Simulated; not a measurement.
Reading a saddle point

A first-order saddle point of C2H10AlN, closed shell, PBE0-D4/def2-TZVP, with one imaginary mode of 1144i cm⁻¹:

| atom | x (Å) | y (Å) | z (Å) |
| --- | --- | --- | --- |
| Al1 | -1.2997 | 0.9337 | 0.7168 |
| N2 | 0.1039 | -0.0742 | -0.0585 |
| C3 | 0.6320 | -1.2490 | 0.5978 |
| C4 | 0.3462 | -0.0536 | -1.4834 |
| H5 | -2.1594 | 1.7773 | -0.3139 |
| H6 | -1.8263 | 0.3799 | 2.1055 |
| H7 | 0.4610 | 1.1709 | 0.6102 |
| H8 | 0.1766 | 1.9573 | 1.1055 |
| H9 | 0.5022 | -1.1703 | 1.6796 |
| H10 | 0.1248 | -2.1661 | 0.2692 |
| H11 | 1.7027 | -1.3715 | 0.3927 |
| H12 | 0.0053 | 0.8923 | -1.9127 |
| H13 | -0.1851 | -0.8642 | -2.0024 |
| H14 | 1.4157 | -0.1625 | -1.7065 |

Computed with an electronic-structure code (basis: def2-TZVPP and def2-QZVPP); correlated methods freeze the cores. Extrapolation: Hartree–Fock as exp(−7.88 √X), correlation as X^−2.97.

(1) Which contacts change along the imaginary mode, and what lies on either side? (Judge from chemistry; the calculation decides.)

(2) Which side is lower, and how far does the saddle lie above each? (Judge from chemistry; the value comes from the calculation.)

No T1 diagnostic of these runs exceeds 0.013.

## Answers

(1) By the calculation: The step is C₂H₈AlN ([CH3][N]([CH3])[AlH2]) + H₂ → C₂H₇N (CNC) + AlH₃ (still joined by a long Al–N bond), with the molecules in contact on both sides. Shortening one way: Al1–H8, N2–H7; lengthening the same way: Al1–N2, H7–H8.
```tsv
pair	one side (Å)	saddle (Å)	other side (Å)
Al1–H8	2.82	1.84	1.61
N2–H7	3.11	1.46	1.02
Al1–N2	1.77	1.89	2.05
H7–H8	0.75	0.97	2.94
```

(2) The calculation gives: The side with Al1–H8, N2–H7 short is lower by 14.78 kcal/mol; the saddle lies 35.55 kcal/mol above it and 20.76 kcal/mol above the other (CCSD(T) at an estimated basis limit (MP2 extrapolated from triple and quadruple zeta, plus CCSD(T) − MP2 in triple zeta); electronic energies).

Labels in which every atom is bracketed show which atoms are joined, not bond orders.

For scale, one of the runs: CCSD(T)/def2-TZVPP, 275 basis functions, launched by `dft run in.yaml --threads 4 --pin off --events-out ev --progress --plain --max-ram 9574MiB`. Hardware: 4 CPU threads of an Arm Neoverse V1, shared host. Wall time 3.2 min; peak host memory 7.4 GiB.
